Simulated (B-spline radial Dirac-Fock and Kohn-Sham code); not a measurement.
## Core and valence levels of Ac³⁴⁺

System: the Ac³⁴⁺ ion, configuration [Kr] 4d10 4f9; nuclear rms radius 5.6697 fm (A = 227).

The run's input, task.json:

```json
{"items": [{
  "Z": 89,
  "q": 34,
  "cfg": [[1, 0, 2], [2, 0, 2], [2, 1, 6], [3, 0, 2], [3, 1, 6], [3, 2, 10], [4, 0, 2], [4, 1, 6], [4, 2, 10], [4, 3, 9]],
  "A": 227,
  "rrms": 5.6697,
  "do": ["binding"]
}]}
```

Run with: `python xray_run.py task.json out`

The computed values come from a radial finite-basis atomic code: Dirac-Fock ΔSCF + Breit + QED. Correlation energy is missing from these numbers. Energies are counted from the vacuum level.

All terms are in eV, carry their sign (relaxation lowers the binding energy) and add up to the binding energy; ⟨r⟩ is the mean radius of the orbital in the initial state.

```
subshell  −ε (Koopmans)  relaxation    Breit      QED  binding energy  ⟨r⟩ (bohr)
      1s       108698.3      -80.86  -427.47  -227.67        107962.3       0.014
      2s        21179.9      -41.02   -52.63   -36.91         21049.3       0.059
   2p1/2        20417.1      -46.42   -86.79    -2.36         20281.5       0.048
   2p3/2        17161.4      -41.14   -47.84    -4.67         17067.7       0.058
      3s         6217.5      -16.72   -10.75    -8.77          6181.2       0.154
   3p1/2         5873.7      -18.04   -17.84    -0.85          5836.9       0.145
   3p3/2         5117.5      -15.57    -9.35    -1.28          5091.3       0.162
   3d3/2         4572.9      -18.61    -8.11     0.57          4546.7       0.140
   3d5/2         4418.0      -17.75    -5.49     0.18          4394.9       0.146
      4s         2375.2       -3.44    -2.93    -2.46          2366.4       0.329
   4p1/2         2220.0       -3.59    -4.74    -0.22          2211.4       0.327
   4p3/2         2009.9       -2.82    -2.36    -0.35          2004.3       0.357
   4d3/2         1759.8       -3.09    -1.85     0.14          1755.0       0.351
   4d5/2         1719.1       -2.84    -1.17     0.04          1715.1       0.360
      4f         1401.9       -3.39    -0.27     0.10          1398.3       0.343
```

For the deepest level, K (1s), the Breit terms make up -0.396 % of the binding energy, QED -0.211 % and orbital relaxation -0.075 %.

Spin-orbit splittings: 2p 3213.8 eV, 3p 745.7 eV, 3d 151.8 eV, 4p 207.1 eV, 4d 39.87 eV.

Going to the tabulated ground configuration of the next ion removes an electron from N6,7 (4f), computed at 1398.3 eV. NIST lists 1380 ± 70 eV as the ionisation energy of this species (theoretical), -18.32 eV from the computed value, within the stated uncertainty.
